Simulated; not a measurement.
Values are calculated unless marked as measured or tabulated.
All-electron atom: C in 1s1 2s2 2p2 3p1 (not the ground configuration).

Code: a radial shooting solver on a logarithmic mesh with Libxc functionals. Model: non-relativistic Kohn-Sham, LDA (Slater exchange, Perdew-Wang correlation), spin-polarised, spherical densities, point nucleus; open shells are filled with parallel spins first.

Energy parts (hartree):
total: -26.82294
kinetic: 26.66751
electron-nucleus: -62.23399
Hartree: 12.47799
exchange-correlation: -3.73444

Orbitals (lengths in bohr, moments of r in powers of bohr):
| orbital | occ. | eigenvalue (hartree) | <r^2> | <1/r> | <r^4> |
|---|---|---|---|---|---|
| 1s up | 1 | -12.39382 | 0.08883 | 5.884 | 0.02036 |
| 1s down | 0 | -11.11941 | 0.09522 | 5.730 | 0.02374 |
| 2s up | 1 | -0.96604 | 2.061 | 1.113 | 7.889 |
| 2s down | 1 | -0.78380 | 2.405 | 1.031 | 10.92 |
| 2p up | 2 | -0.66854 | 1.936 | 1.069 | 8.435 |
| 2p down | 0 | -0.47544 | 2.546 | 0.9452 | 14.96 |
| 3s up | 0 | -0.10071 | 31.30 | 0.2550 | 1600 |
| 3s down | 0 | -0.06901 | 39.39 | 0.2299 | 2616 |
| 3p up | 1 | -0.05721 | 46.00 | 0.2055 | 3520 |
| 3p down | 0 | -0.03206 | 67.25 | 0.1721 | 7762 |
| 3d up | 0 | -0.00877 | 114.0 | 0.1225 | 24090 |

The highest occupied level is 3p up at -1.557 eV. The configuration is held as typed, so some empty levels lie below it. The electron density at the nucleus is 74.99 e/bohr^3. The density falls to 0.001 e/bohr^3 at r = 3.52 bohr. The spin density at the nucleus is 67.05 e/bohr^3 (1s 66.39, 2s 0.67), a Fermi contact field of 3.52e+03 T.

Run time: the calculation behind this took 0.14 s of wall time on one thread (processor not recorded).
